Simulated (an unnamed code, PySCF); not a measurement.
Input for PySCF:
```python
from pyscf import gto, scf, dft

mol = gto.Mole()
mol.atom = '''
    C    -1.765897   -0.112000   -0.027437
    O    -0.537358   -0.742335   -0.169763
    C     0.667617    0.100549    0.023638
    O     1.687939   -0.546109   -0.122634
    O     0.459777    1.274478    0.290957
    H    -1.605369    0.947152    0.214123
    H    -2.344848   -0.581881    0.781194
    H    -2.342963   -0.184827   -0.961004
'''
mol.basis = 'sto-3g'
mol.charge = -1
mol.spin = 0
mol.verbose = 3
mol.build()

mf = dft.RKS(mol)
mf.xc = 'bhandhlyp'
mf.grids.atom_grid = (99, 590)
mf.grids.prune = None
mf.kernel()
```

### Question
Convert this to an input for the unnamed code.

### Answer
One answer among several that fit: 
Unnamed-code input:
```yaml
crystal:
  periodic: [false, false, false]
  atoms:
    - {symbol: C, position_ang: [-1.76589659, -0.11200047, -0.02743657]}
    - {symbol: O, position_ang: [-0.53735807, -0.74233537, -0.16976307]}
    - {symbol: C, position_ang: [0.66761693, 0.10054869, 0.02363803]}
    - {symbol: O, position_ang: [1.68793855, -0.54610880, -0.12263381]}
    - {symbol: O, position_ang: [0.45977678, 1.27447752, 0.29095665]}
    - {symbol: H, position_ang: [-1.60536946, 0.94715191, 0.21412266]}
    - {symbol: H, position_ang: [-2.34484808, -0.58188131, 0.78119396]}
    - {symbol: H, position_ang: [-2.34296257, -0.18482680, -0.96100357]}
basis:
  gaussian:
    orbitals: STO-3G
hamiltonian:
  xc: {name: BHLYP}
total_charge: -1
accuracy: high
```

Both were run: PySCF gave -299.328240 Eh and the unnamed code -299.328240 Eh, 0.000 mEh apart.
